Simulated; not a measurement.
Rn3.3+, configuration [Xe] 4f14 5d10 6s(up 1, down 0.7) 6p3 (fractional occupations, a model configuration).

All-electron calculation, scalar-relativistic Kohn-Sham, SCAN, spin-polarised, spherical densities, finite nucleus; open shells are filled with parallel spins first (spin-orbit coupling, left out, can overturn this in heavy ions); meta-GGA in the generalised Kohn-Sham scheme; Fermi nuclear charge, rms radius 5.6915 fm. Program: a radial shooting solver on a logarithmic mesh with Libxc functionals.

Energy parts (eV):
| part | energy |
|---|---|
| total | -640780.31 |
| kinetic | 734312.93 |
| electron-nucleus | -1604302.62 |
| Hartree | 240639.26 |
| exchange-correlation | -11429.88 |

Orbitals (lengths in bohr, moments of r in powers of bohr; <r^-3> diverges for s and p1/2; r(max) is where P^2 peaks; r(90%) holds 90 % of the orbital's charge):
orbital  occ.  eigenvalue (eV)    r(max)      <r>  r(90%)  <r^-3>
1s up       1        -98700.71  0.009125  0.01504  0.0277       -
1s down     1        -98700.60  0.009125  0.01504  0.0277       -
2s up       1        -18035.58   0.05338  0.06323  0.0985       -
2s down     1        -18035.51   0.05338  0.06323  0.0985       -
2p up       3        -15299.50   0.04490  0.05799  0.0947   35870
2p down     3        -15299.40   0.04490  0.05799  0.0947   35870
3s up       1        -4464.762    0.1506   0.1630   0.239       -
3s down     1        -4464.692    0.1506   0.1630   0.239       -
3p up       3        -3687.260    0.1517   0.1659   0.248    8482
3p down     3        -3687.176    0.1517   0.1659   0.248    8481
3d up       5        -2939.323    0.1240   0.1507   0.233   993.8
3d down     5        -2939.227    0.1240   0.1507   0.233   993.8
4s up       1        -1098.966    0.3374   0.3564   0.510       -
4s down     1        -1098.874    0.3375   0.3565   0.510       -
4p up       3        -843.3050    0.3574   0.3812   0.551    2143
4p down     3        -843.2234    0.3574   0.3812   0.551    2142
4d up       5        -560.9492    0.3620   0.3986   0.591   225.6
4d down     5        -560.8253    0.3621   0.3986   0.591   225.7
4f up       7        -254.4255    0.3212   0.4072   0.639   47.95
4f down     7        -254.2394    0.3212   0.4071   0.638   47.98
5s up       1        -240.2244    0.7201   0.7696    1.09       -
5s down     1        -240.2296    0.7202   0.7712    1.09       -
5p up       3        -165.6736    0.8004   0.8697    1.24   443.4
5p down     3        -165.8107    0.8019   0.8699    1.24   441.5
5d up       5         -82.3154    0.9299    1.072    1.58   34.76
5d down     5         -81.9115    0.9301    1.061    1.56   35.35
6s up       1         -56.5056     1.628    1.784    2.53       -
6s down   0.7         -52.6820     1.596    1.749    2.48       -
6p up       3         -39.6449     1.916    2.114    3.00   68.21

The highest occupied level is 6p up at -39.645 eV. Spin moment in Bohr magnetons: 3.3. The density falls to 0.001 e/bohr^3 at r = 3.70 bohr. The spin density at the nucleus is 167.5 e/bohr^3 (1s -0.7, 2s 0.7, 3s 3.0, 4s 4.7, 5s 17.9, 6s 141.9). Summed over all electrons, <r^2> = 46.69 bohr^2, which gives a Langevin (diamagnetic) susceptibility term of -37 x 10^-6 cm^3/mol. The electron density at the nucleus is 4.092e+06 e/bohr^3 (large components only).

Empty levels of this run are not shown, since the potential may be unsettled where no density lies.

Timing: the run behind this took 0.34 s (wall time) on one thread (processor not recorded).
